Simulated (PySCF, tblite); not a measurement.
Isomers of C6H11OP. Computed values, GFN2-xTB/tblite, gas phase, harmonic and unscaled. The method is semi-empirical: single wavenumbers can be off by several per cent or more. Modes of hydrogen on phosphorus can be 10 to 20 % off. One conformer each.

Electronic energies: PBE0/pcSseg-1 single points on the GFN2-xTB geometries (PySCF, gas phase).

| SMILES | electronic energy, lowest = 0 (kJ/mol) |
| --- | --- |
| CC1=C[P@@](C)(=O)CC1 | 0.0 |
| COC1=CCCP1C | 135.0 |
| C#CP(=O)(CC)CC | 177.3 |
| C[C@@H]1C[P@@]1(=O)C1CC1 | 180.6 |
| C#C[P@@H](=O)[C@@H](C)CC | 223.3 |
| C[P@@H](=O)C1=CCCC1 | 50.4 |
| C=CP(CC)C(C)=O | 143.7 |

Q: How do GFN2-xTB zero-point energies change the relative energies?

A: 
| SMILES | ZPE (kJ/mol) | of it from modes above 1550 cm⁻¹ | electronic (kJ/mol) | with ZPE, lowest = 0 (kJ/mol) | lowest mode (cm⁻¹) | rings |
| --- | --- | --- | --- | --- | --- | --- |
| CC1=C[P@@](C)(=O)CC1 | 408.5 | 207.9 | 0.0 | 0.0 | 86 | 1 |
| C[P@@H](=O)C1=CCCC1 | 408.3 | 203.2 | 50.4 | 50.2 | 50 | 1 |
| COC1=CCCP1C | 408.8 | 206.4 | 135.0 | 135.3 | 77 | 1 |
| C=CP(CC)C(C)=O | 400.7 | 219.1 | 143.7 | 135.9 | 22 | 0 |
| C#CP(=O)(CC)CC | 402.4 | 212.7 | 177.3 | 171.1 | 59 | 0 |
| C[C@@H]1C[P@@]1(=O)C1CC1 | 410.3 | 200.8 | 180.6 | 182.4 | 58 | 2 |
| C#C[P@@H](=O)[C@@H](C)CC | 402.5 | 208.3 | 223.3 | 217.2 | 59 | 0 |

The zero-point energies span 9.6 kJ/mol, from `C=CP(CC)C(C)=O` to `C[C@@H]1C[P@@]1(=O)C1CC1`. The order is unchanged.

Q: And how do the electronic energies of GFN2-xTB itself compare?

A: `CC1=C[P@@](C)(=O)CC1` 0.0; `C[P@@H](=O)C1=CCCC1` 9.9; `COC1=CCCP1C` 166.7; `C=CP(CC)C(C)=O` 256.6; `C#CP(=O)(CC)CC` 168.1; `C[C@@H]1C[P@@]1(=O)C1CC1` 165.3; `C#C[P@@H](=O)[C@@H](C)CC` 163.4 kJ/mol, lowest = 0. Against the energies above, taken from the same isomer `CC1=C[P@@](C)(=O)CC1`, the largest difference is 112.9 kJ/mol.

Q: What do entropy and thermal enthalpy add at 298.15 K and 1 bar (rigid rotor, harmonic oscillator, one conformer each)?

A: 
| SMILES | point group | symmetry number | S (J/(mol K)) | H − H(0) (kJ/mol) | ZPE + H − H(0) − TS (kJ/mol) |
| --- | --- | --- | --- | --- | --- |
| CC1=C[P@@](C)(=O)CC1 | C1 | 1 | 393.3 | 27.49 | 318.7 |
| C[P@@H](=O)C1=CCCC1 | C1 | 1 | 396.0 | 26.74 | 316.9 |
| COC1=CCCP1C | C1 | 1 | 395.8 | 27.60 | 318.4 |
| C#CP(=O)(CC)CC | C1 | 1 | 430.0 | 31.82 | 306.0 |
| C[C@@H]1C[P@@]1(=O)C1CC1 | C1 | 1 | 394.1 | 27.02 | 319.9 |
| C#C[P@@H](=O)[C@@H](C)CC | C1 | 1 | 419.0 | 30.41 | 308.0 |

Not tabulated: `C=CP(CC)C(C)=O` (lowest mode only 22 cm⁻¹).

Wall times with 19 atoms in the input, where recorded: PBE0/pcSseg-1 NMR shielding in PySCF (7 runs), 35 s to 1.7 min each. They ran on one thread of Arm Neoverse V1 (where recorded). The times give a sense of scale. Some hosts were shared, so the times are rough.
